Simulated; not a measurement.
The tantalum ion Ta59+, 14 electrons, occupied as [He] 2s2 2p5.75 3s2 3p2 4p0.25 (fractional occupations, a model configuration).

Calculated with a radial shooting solver on a logarithmic mesh with Libxc functionals: non-relativistic Kohn-Sham, PBEsol, spin-polarised, spherical densities, point nucleus; open shells are filled with parallel spins first (spin-orbit coupling, left out, can overturn this in heavy ions); relativity is left out, which matters for an element this heavy.

Energy parts (hartree):
| part | energy |
|---|---|
| total | -10836.6098 |
| kinetic | 10835.9095 |
| electron-nucleus | -22523.4794 |
| Hartree | 984.2053 |
| exchange-correlation | -133.2451 |

Orbitals (lengths in bohr, moments of r in powers of bohr; r(max) is where P^2 peaks):
orbital,occ.,eigenvalue (hartree),r(max),<r^2>
1s up,1,-2450.194,0.01377,0.0005752
1s down,1,-2449.788,0.01377,0.0005751
2s up,1,-537.2199,0.07448,0.008739
2s down,1,-536.8072,0.07449,0.008732
2p up,3,-524.0689,0.05777,0.006438
2p down,2.75,-523.5436,0.05780,0.006437
3s up,1,-222.2106,0.1941,0.04675
3s down,1,-221.2217,0.1942,0.04686
3p up,2,-217.2773,0.1814,0.04214
3p down,0,-216.2564,0.1814,0.04223
3d up,0,-209.7917,0.1400,0.03102
3d down,0,-208.9276,0.1396,0.03099
4s up,0,-120.3309,0.3768,0.1548
4s down,0,-119.8658,0.3774,0.1551
4p up,0.25,-118.1646,0.3670,0.1479
4p down,0,-117.6972,0.3675,0.1482
4f up,0,-112.8924,0.2593,0.09554
4f down,0,-112.1769,0.2605,0.09633
5p up,0,-74.28191,0.6163,0.3805

The highest occupied level is 4p up at -3215.4 eV. The configuration is held as typed, so some empty levels lie below it. The density falls to 0.001 e/bohr^3 at r = 0.75 bohr. The electron density at the nucleus is 2.79e+05 e/bohr^3. The spin density at the nucleus is -11.45 e/bohr^3 (1s -26.04, 2s 0.70, 3s 13.89).

The run behind this took 0.08 s of wall time on one thread (processor not recorded).
